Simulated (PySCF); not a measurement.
H₈LiO₄ (SMILES [OH2]->[Li+](<-[OH2])(<-[OH2])<-[OH2]), charge +1, singlet, at a GFN2-xTB geometry (such geometries of metal compounds can be far from the true shape).

Here is a job for PySCF.
```python
from pyscf import gto, scf, dft

mol = gto.M(
    atom='''
Li   -0.000000   -0.000000    0.000000
O     1.564741   -0.337639   -0.978859
H     1.817439    0.064813   -1.812666
H     2.295876   -0.912095   -0.741082
O     0.452575    0.320102    1.792566
H     1.152566    0.882117    2.132048
H     0.050019   -0.081047    2.565925
O    -0.874468    1.501844   -0.707354
H    -1.377065    1.561049   -1.522822
H    -0.943360    2.368963   -0.301872
O    -1.142848   -1.484307   -0.106352
H    -2.071378   -1.531070    0.131856
H    -0.924098   -2.352729   -0.451387
''',
    basis='sto-3g',
    charge=1,
    spin=0,
    verbose=4,
)

mf = dft.RKS(mol)
mf.xc = 'bhandhlyp'
mf.grids.atom_grid = (99, 590)
mf.grids.prune = None
mf.kernel()
```

Q: Predict the HOMO-LUMO gap from PySCF with BHANDHLYP/STO-3G.

A: 14.13 eV

Q: Estimate the Mulliken (on the basis functions themselves) charges in atom order that BHANDHLYP/STO-3G returns for this input.

A: Li1 0.05, O2 -0.30, H3 0.27, H4 0.27, O5 -0.30, H6 0.27, H7 0.27, O8 -0.30, H9 0.27, H10 0.27, O11 -0.30, H12 0.27, H13 0.27

Q: Give the number of basis functions at the level BHANDHLYP/STO-3G.

A: 33

Q: Give the nuclear repulsion energy at the level BHANDHLYP/STO-3G.

A: 166.2839 Eh

Q: Estimate the HOMO energy that BHANDHLYP/STO-3G returns for this input.

A: -12.81 eV

Q: Predict the total energy from BHANDHLYP/STO-3G.

A: -308.7772 Eh
